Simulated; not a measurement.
cis-Fe(SiCl3)2(CO)4 (FeSi₂C₄Cl₆O₄). Charge 0, multiplicity 1. Geometry PBE-D4/def2-SVP; atoms count from 1.

```tsv
atom	x (Å)	y (Å)	z (Å)
C1	-0.1653	1.2891	1.9002
C2	-2.0238	1.1004	0.0571
C3	-0.9239	-1.1235	1.1017
C4	0.4662	1.6195	-0.6976
Cl5	-0.0423	-0.0365	-3.3847
Cl6	0.1755	-2.7993	-1.5214
Cl7	-2.7324	-1.2872	-1.9037
Cl8	2.9864	1.0403	1.6472
Cl9	2.0611	-2.1454	1.6185
Cl10	2.8885	-0.5898	-1.2187
Fe11	-0.3793	0.4131	0.3374
O12	-0.0961	1.8537	2.9028
O13	-3.0585	1.5899	-0.0792
O14	-1.3073	-2.0812	1.6165
O15	0.9854	2.4280	-1.3348
Si16	-0.6957	-0.9127	-1.6159
Si17	1.8614	-0.3583	0.5747
```

Single mean-field runs in def2-TZVP are fitted with def2-universal-jkfit. Another isomer (singlet) lies 0.05 eV lower at PBE0-D4/def2-TZVP; other spin states weren't run for this one.

Question: Estimate the Mulliken populations from the PBE0/def2-TZVP orbitals of the program.

Answer: 
```json
{"atom": "C1", "charge (e)": "0.06", "d electrons": "–"}
{"atom": "C2", "charge (e)": "0.06", "d electrons": "–"}
{"atom": "C3", "charge (e)": "0.09", "d electrons": "–"}
{"atom": "C4", "charge (e)": "0.09", "d electrons": "–"}
{"atom": "Cl5", "charge (e)": "-0.18", "d electrons": "–"}
{"atom": "Cl6", "charge (e)": "-0.18", "d electrons": "–"}
{"atom": "Cl7", "charge (e)": "-0.20", "d electrons": "–"}
{"atom": "Cl8", "charge (e)": "-0.20", "d electrons": "–"}
{"atom": "Cl9", "charge (e)": "-0.18", "d electrons": "–"}
{"atom": "Cl10", "charge (e)": "-0.18", "d electrons": "–"}
{"atom": "Fe11", "charge (e)": "-0.35", "d electrons": "7.20"}
{"atom": "O12", "charge (e)": "-0.04", "d electrons": "–"}
{"atom": "O13", "charge (e)": "-0.04", "d electrons": "–"}
{"atom": "O14", "charge (e)": "-0.04", "d electrons": "–"}
{"atom": "O15", "charge (e)": "-0.04", "d electrons": "–"}
{"atom": "Si16", "charge (e)": "0.65", "d electrons": "–"}
{"atom": "Si17", "charge (e)": "0.65", "d electrons": "–"}
```
Mulliken values depend strongly on the basis.

Question: And the Mayer bond orders between heavy atoms (over 0.3)?

Answer: C1–Fe11 0.85 (1.80 Å); C2–Fe11 0.85 (1.80 Å); C3–Fe11 0.92 (1.80 Å); C4–Fe11 0.92 (1.80 Å); Fe11–Si16 0.71 (2.38 Å); Fe11–Si17 0.71 (2.38 Å); C1–O12 2.36 (1.15 Å); C2–O13 2.36 (1.15 Å); C3–O14 2.36 (1.15 Å); C4–O15 2.36 (1.15 Å); Cl5–Si16 1.15 (2.08 Å); Cl6–Si16 1.14 (2.08 Å); Cl7–Si16 1.12 (2.09 Å); Cl8–Si17 1.12 (2.09 Å); Cl9–Si17 1.15 (2.08 Å); Cl10–Si17 1.14 (2.08 Å).
